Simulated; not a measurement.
`C[BH][Sb]([F])[F]` + H₂O → `[OH][Sb]([F])[F]` + `BC`  (formal hydrolysis of the Sb–B bond)

Isolated molecules relaxed with PBE0-D4/def2-TZVP; ΔE leaves out vibrations. CCSD(T)/CBS adds triple-zeta CCSD(T) − MP2 to the extrapolated MP2 energy (def2 sets, frozen cores). This one scheme is used for every species. Functionals use def2-TZVPP. Elements past krypton have def2 core potentials. For Sb outer-core shells are correlated without core-valence functions, which leaves a few kJ/mol of doubt a bond. One conformer a species, not always the lowest.

| level | ΔE (kJ/mol) |
| --- | --- |
| PBE0-D4 | -63.8 |
| MP2/def2-SVP | -66.6 |
| HF/def2-TZVPP | -85.1 |
| SCS-MP2/def2-TZVPP | -80.2 |

(1) What does CCSD(T)/CBS give? (Estimate.)

Largest T1 diagnostic among the species: 0.015.

Answers

(1) Computed: -71.6 kJ/mol. The listed levels differ from it by 7.8, 5.0, -13.5, -8.6 kJ/mol.

At CCSD(T), def2-SVP lies +14.7 kJ/mol from the extrapolated value and def2-TZVPP +0.7 kJ/mol. In def2-TZVPP, CCSD(T) changes the Hartree–Fock value by +14.2 kJ/mol (the triples alone add +0.6 kJ/mol) and MP2 changes it by +8.5 kJ/mol.

CCSD(T)/CBS has its own doubt, a few kJ/mol and more with outer-core shells, so smaller differences from it don't rank the levels.

Wall-clock times of runs on species here (3 to 9 atoms): PBE0-D4/def2-TZVPP single point (4 runs), 0.2 to 2.3 s each; PBE0-D4/def2-TZVP vibrational analysis (4 runs), 0.8 to 94 s each. They ran on 2 to 4 threads of Arm Neoverse V1 or Intel Xeon Platinum 8581C (where recorded). Some hosts were shared, and the program was a development build.
